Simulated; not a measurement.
## Nudged elastic band run: ClGaH₆Si

input.yaml

```yaml
crystal:
  periodic: [false, false, false]
  atoms:
    - { symbol: Ga, position_ang: [-1.188868, -0.171119, -1.268652] }
    - { symbol: Cl, position_ang: [-0.398446, 0.698423, -3.09322] }
    - { symbol: H, position_ang: [-1.034674, -1.71444, -1.152743] }
    - { symbol: H, position_ang: [-2.046998, 0.791525, -0.397866] }
    - { symbol: H, position_ang: [0.60329, 0.240203, -0.247454] }
    - { symbol: Si, position_ang: [0.939711, 0.075599, 1.216785] }
    - { symbol: H, position_ang: [2.191794, -0.724992, 1.285064] }
    - { symbol: H, position_ang: [1.124075, 1.438561, 1.782774] }
    - { symbol: H, position_ang: [-0.189985, -0.633759, 1.875411] }
basis:
  gaussian: { orbitals: def2-SVP }
hamiltonian:
  xc: r2scan
neb:
  order_check: false
  images: 7
  f_tol: 0.05
  max_iterations: 60
  final_atoms:
    - { symbol: Ga, position_ang: [-1.14133918, -0.53316929, -0.45018743] }
    - { symbol: Cl, position_ang: [0.44154248, 0.77553039, -2.3058731] }
    - { symbol: H, position_ang: [-1.22545765, -1.85042397, -1.29329209] }
    - { symbol: H, position_ang: [-2.32440485, 0.49516856, -0.52388974] }
    - { symbol: H, position_ang: [0.80009736, 1.70166481, -1.47841947] }
    - { symbol: Si, position_ang: [0.56070069, -0.22692547, 1.22585575] }
    - { symbol: H, position_ang: [1.78017497, -1.06975528, 0.99995541] }
    - { symbol: H, position_ang: [1.03047656, 1.20366309, 1.20674539] }
    - { symbol: H, position_ang: [0.07810861, -0.49575183, 2.61920428] }
  initial_path:
    images:
      - { positions_ang: [[-1.188868, -0.171119, -1.268652], [-0.398446, 0.698423, -3.09322], [-1.034674, -1.71444, -1.152743], [-2.046998, 0.791525, -0.397866], [0.60329, 0.240203, -0.247454], [0.939711, 0.075599, 1.216785], [2.191794, -0.724992, 1.285064], [1.124075, 1.438561, 1.782774], [-0.189985, -0.633759, 1.875411]] }
      - { positions_ang: [[-1.18710619, -0.20010424, -1.14263705], [-0.1984557, 0.72854393, -2.95078703], [-1.11952771, -1.7381865, -1.12583562], [-2.13825583, 0.751091, -0.42130226], [0.59714112, 0.29871144, -0.38665192], [0.91767943, 0.08008847, 1.16488927], [2.17135072, -0.70965946, 1.221777], [1.11410675, 1.42581664, 1.75256243], [-0.15703358, -0.63630028, 1.88808418]] }
      - { positions_ang: [[-1.18534438, -0.22908948, -1.01662209], [0.0015346, 0.75866486, -2.80835406], [-1.20438142, -1.761933, -1.09892824], [-2.22951366, 0.710657, -0.44473851], [0.59099224, 0.35721987, -0.52584985], [0.89564785, 0.08457795, 1.11299354], [2.15090744, -0.69432693, 1.15848999], [1.1041385, 1.41307227, 1.72235086], [-0.12408217, -0.63884155, 1.90075736]] }
      - { positions_ang: [[-1.18358257, -0.25807472, -0.89060714], [0.2015249, 0.78878579, -2.66592109], [-1.28923514, -1.7856795, -1.07202086], [-2.3207715, 0.670223, -0.46817477], [0.58484336, 0.41572831, -0.66504777], [0.87361628, 0.08906742, 1.0610978], [2.13046416, -0.67899439, 1.09520299], [1.09417025, 1.40032791, 1.6921393], [-0.09113075, -0.64138283, 1.91343054]] }
      - { positions_ang: [[-1.18182076, -0.28705995, -0.76459218], [0.40151521, 0.81890672, -2.52348812], [-1.37408885, -1.80942599, -1.04511348], [-2.41202933, 0.629789, -0.49161103], [0.57869449, 0.47423674, -0.80424569], [0.8515847, 0.0935569, 1.00920207], [2.11002088, -0.66366186, 1.03191598], [1.08420199, 1.38758355, 1.66192773], [-0.05817934, -0.6439241, 1.92610372]] }
      - { positions_ang: [[-1.17170036, -0.34858729, -0.68599099], [0.41152202, 0.80806263, -2.46908437], [-1.33693105, -1.81967549, -1.10715813], [-2.39012321, 0.59613389, -0.49968071], [0.6340452, 0.78109376, -0.97278914], [0.7788637, 0.01343631, 1.06336549], [2.0275594, -0.76518521, 1.02392584], [1.07077064, 1.34160343, 1.54813215], [-0.02410735, -0.60688103, 2.09937886]] }
      - { positions_ang: [[-1.16157997, -0.41011462, -0.6073898], [0.42152884, 0.79721855, -2.41468061], [-1.29977325, -1.82992498, -1.16920279], [-2.36821709, 0.56247878, -0.50775038], [0.68939592, 1.08795077, -1.14133258], [0.7061427, -0.06668429, 1.11752891], [1.94509792, -0.86670857, 1.0159357], [1.05733928, 1.29562332, 1.43433656], [0.00996464, -0.56983797, 2.272654]] }
      - { positions_ang: [[-1.15145957, -0.47164195, -0.52878862], [0.43153566, 0.78637447, -2.36027686], [-1.26261545, -1.84017448, -1.23124744], [-2.34631097, 0.52882367, -0.51582006], [0.74474664, 1.39480779, -1.30987603], [0.6334217, -0.14680488, 1.17169233], [1.86263645, -0.96823193, 1.00794556], [1.04390792, 1.2496432, 1.32054098], [0.04403662, -0.5327949, 2.44592914]] }
      - { positions_ang: [[-1.14133918, -0.53316929, -0.45018743], [0.44154248, 0.77553039, -2.3058731], [-1.22545765, -1.85042397, -1.29329209], [-2.32440485, 0.49516856, -0.52388974], [0.80009736, 1.70166481, -1.47841947], [0.56070069, -0.22692547, 1.22585575], [1.78017497, -1.06975528, 0.99995541], [1.03047656, 1.20366309, 1.20674539], [0.07810861, -0.49575183, 2.61920428]] }
```

Command:

```bash
$ dft run input.yaml --threads 2 --pin off --max-ram 3072MiB --backend cpu --events-out ev --progress --plain --runs-dir out
```

Output, in part (warnings, iteration lines, the closing report on the highest movable image, with atoms numbered from 0):

```
NEB end point (image 0): max|allowed force component| = 2.508e-3 eV/Å (the criterion of neb.relax_end_points is 1.000e-2)
NEB end point (image 8): max|allowed force component| = 2.076e-2 eV/Å (the criterion of neb.relax_end_points is 1.000e-2)
NEB iter   1: max|band force component| = 1.456e0 eV/Å  barrier→ = 1.7003 eV  barrier← = 0.6593 eV  Δτ_max = 0.2000 Å  (229 SCF iters)
NEB iter   2: max|band force component| = 1.407e0 eV/Å  barrier→ = 1.4789 eV  barrier← = 0.4378 eV  Δτ_max = 0.1965 Å  (209 SCF iters)
NEB iter   3: max|band force component| = 9.162e-1 eV/Å  barrier→ = 1.6025 eV  barrier← = 0.5614 eV  Δτ_max = 0.2000 Å  (206 SCF iters)
NEB iter   4: max|band force component| = 8.205e-1 eV/Å  barrier→ = 1.4562 eV  barrier← = 0.4152 eV  Δτ_max = 0.0796 Å  (196 SCF iters)
NEB iter   5: max|band force component| = 1.621e-1 eV/Å  barrier→ = 1.4250 eV  barrier← = 0.3839 eV  CI = image 4  Δτ_max = 0.0837 Å  (194 SCF iters)
NEB iter   6: max|band force component| = 1.353e-1 eV/Å  barrier→ = 1.4288 eV  barrier← = 0.3877 eV  CI = image 4  Δτ_max = 0.0390 Å  (199 SCF iters)
NEB iter   7: max|band force component| = 4.552e-2 eV/Å  barrier→ = 1.4272 eV  barrier← = 0.3862 eV  CI = image 4  Δτ_max = 0.0000 Å  (391 SCF iters)
Total energy: -72860.34284855 eV, -2677.5682131702 hartree
Atom 0 at    -1.117201    -0.319086    -0.683359 Å, force    -0.021879    -0.021333     0.009416 eV/Å
Atom 1 at     0.334934     0.842740    -2.366346 Å, force     0.014710    -0.002559     0.043857 eV/Å
Atom 2 at    -1.111104    -1.811331    -1.112447 Å, force     0.008760     0.020067    -0.004430 eV/Å
Atom 3 at    -2.287793     0.668140    -0.430252 Å, force     0.028036     0.001706    -0.001344 eV/Å
Atom 4 at     0.554489     0.538034    -0.884960 Å, force    -0.020040    -0.010501    -0.035734 eV/Å
Atom 5 at     0.718684     0.032731     1.027839 Å, force    -0.023700    -0.000471    -0.005765 eV/Å
Atom 6 at     1.949525    -0.800286     0.887569 Å, force     0.006899     0.003420    -0.007727 eV/Å
Atom 7 at     1.087810     1.416887     1.449334 Å, force     0.002520     0.008245    -0.001251 eV/Å
Atom 8 at    -0.129446    -0.567829     2.112722 Å, force     0.004693     0.001428     0.002979 eV/Å
Dipole moment:    -0.023628    -0.064511     0.202012 e Å
```

The forces met the threshold. A vibrational analysis at the climbing image gives one clearly imaginary mode, 622i cm⁻¹: a first-order saddle point. The orbitals stay closed-shell, which can raise the energy where a bond breaks towards radicals; this wasn't checked here.

Final band (atoms are numbered from 1 in the order of the input):

```json
{"image": "0", "path coordinate (Å)": "0.00", "energy (eV)": "0.00", "H5–Si6 (Å)": "1.51", "Ga1–Si6 (Å)": "3.28", "Cl2–H5 (Å)": "3.05"}
{"image": "1", "path coordinate (Å)": "0.46", "energy (eV)": "0.02", "H5–Si6 (Å)": "1.51", "Ga1–Si6 (Å)": "3.22", "Cl2–H5 (Å)": "2.80"}
{"image": "2", "path coordinate (Å)": "0.93", "energy (eV)": "0.22", "H5–Si6 (Å)": "1.51", "Ga1–Si6 (Å)": "3.00", "Cl2–H5 (Å)": "2.41"}
{"image": "3", "path coordinate (Å)": "1.39", "energy (eV)": "0.91", "H5–Si6 (Å)": "1.65", "Ga1–Si6 (Å)": "2.73", "Cl2–H5 (Å)": "1.97"}
{"image": "4", "path coordinate (Å)": "1.86", "energy (eV)": "1.43", "H5–Si6 (Å)": "1.99", "Ga1–Si6 (Å)": "2.53", "Cl2–H5 (Å)": "1.53"}
{"image": "5", "path coordinate (Å)": "2.36", "energy (eV)": "1.27", "H5–Si6 (Å)": "2.39", "Ga1–Si6 (Å)": "2.44", "Cl2–H5 (Å)": "1.33"}
{"image": "6", "path coordinate (Å)": "2.87", "energy (eV)": "1.13", "H5–Si6 (Å)": "2.74", "Ga1–Si6 (Å)": "2.42", "Cl2–H5 (Å)": "1.29"}
{"image": "7", "path coordinate (Å)": "3.37", "energy (eV)": "1.05", "H5–Si6 (Å)": "3.10", "Ga1–Si6 (Å)": "2.41", "Cl2–H5 (Å)": "1.29"}
{"image": "8", "path coordinate (Å)": "3.87", "energy (eV)": "1.04", "H5–Si6 (Å)": "3.33", "Ga1–Si6 (Å)": "2.41", "Cl2–H5 (Å)": "1.29"}
```

Time of the run: 3 min on 2 threads of Arm Neoverse V2 (shared host), peak memory 0.18 GiB.
